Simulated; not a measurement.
The gradient vanishes at this geometry of [silene]+ (point group C2v).

```xyz
6

C     -0.9523    -0.0356     0.0049
Si     0.8535     0.0318    -0.0043
H     -1.5645     0.8721     0.0068
H     -1.4956    -0.9861     0.0089
H      1.6278    -1.2304    -0.0069
H      1.5312     1.3482    -0.0093
```
Charge +1, spin multiplicity 2.

Task: Is this stationary point a minimum or a saddle point for PBE-D3(BJ)/def2-TZVP, unrestricted as run? Give the evidence from the Hessian.

Result: Minimum. Modes (cm⁻¹): 314, 489, 608, 777, 818, 828 (the lowest ones). The finite-difference Hessian keeps the D3 coordination weights fixed. At this point <S²> = 0.75.
